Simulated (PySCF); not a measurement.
## Relativistic effects on the NMR shieldings of `[H][In]([H])[CH2][SiH3]`, CH$_{7}$InSi

Bonds: In1-C4 2.174 Å, C4-Si5 1.871 Å. In1 carries H2, H3; C4 carries H6, H7; Si5 carries H8, H9, H10.

Calculated values (PySCF 2.14 with density-fitted X2C routines): GIAO shieldings, PBE0/pcSseg-1 (x2c-TZVPall-2c with s functions decontracted on In, pcSseg-1 with s functions decontracted on Si), isolated molecule, finite nuclei, PBE0-D3(BJ)/def2-SVP geometry.

Equivalent atoms are averaged.

Isotropic shieldings, spin-free X2C:
```
    atoms  σ (ppm)
      In1     2333
      Si5    430.6
       C4    187.1
    H2/H3    24.80
    H6/H7    30.77
H8/H9/H10    27.08
```

Task: Give the shieldings of the two-component calculation and the changes.

Result: 
```
    atoms  place against the nearest atom past Zn  spin change  σ, full (ppm)
      In1                                  itself         +818           3152
      Si5                            2 bonds away        +14.1          444.7
       C4                                  bonded         -5.6          181.5
    H2/H3                                  bonded        -4.63          20.16
    H6/H7                            2 bonds away        -0.02          30.74
H8/H9/H10                            3 bonds away        +0.11          27.19
```

Spin change: spin–orbit X2C less spin-free X2C; at a heavy nucleus it also holds the spin-dependent field terms, which shield all compounds of the element alike (a few ppm at F already). Among H and C the largest spin change is at C4 (bonded): deshielded by 5.6 ppm, so its chemical shift rises against a spin-free estimate.

Task: How much does spin–orbit coupling lower the total energy, and what happens to the HOMO–LUMO gap?

Result: With screened-nuclear spin–orbit coupling the energy falls by 19.7 eV, nearly all of it in the cores of the heavy atoms; the gap goes from 5.85 to 5.84 eV.

Of two timed runs behind this (inputs of 10 atoms), the shorter took 27 s of wall time and the longer 86 s, on one thread of Arm Neoverse V1. The hosts were shared, so the times are rough.
